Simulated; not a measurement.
A made-up structure of C$_{2}$H$_{2}$BS (charge -1), singlet:

B1  (0.060, 0.417, -0.691)
C2  (0.980, -0.371, -0.429)
S3  (-0.181, -0.966, 0.911)
C4  (-1.083, 0.140, -0.298)
H5  (1.756, -0.017, 0.150)
H6  (-1.531, 0.796, 0.357)
(Å)

It is relaxed with PBE-D4/def2-SVPD and then PBE0-D4/def2-TZVPD. Atoms count as bonded within 1.22 times the sum of their covalent radii (H–H: 0.88 Å). The end point is not checked to be a true minimum.

(1) Does its bonding change? (A judgement: the text doesn't fix the answer.)

## Answers

(1) By the calculation: No: no bond forms or breaks.

Where it ends: The first stage lowers the energy by 4.40 eV in 8 steps. It ends as C₂H₂BS ([CH]1[B]2[CH][S]12), total charge -1:
B1  (0.055, 0.385, -0.642)
C2  (1.225, -0.423, -0.417)
S3  (-0.167, -0.892, 0.847)
C4  (-1.321, 0.207, -0.256)
H5  (2.133, -0.141, 0.106)
H6  (-1.925, 0.863, 0.362)
(Å)

Labels in which every atom is bracketed show which atoms are joined, not bond orders.

For scale, one of the runs: PBE0-D4/def2-TZVPD relaxation, 175 basis functions, launched by `dft run in.yaml --threads 2 --pin off --events-out ev --progress --plain --max-ram 4352MiB`. Hardware: 2 CPU threads of an Intel Xeon Platinum 8559C, shared host. Wall time about 27 s.
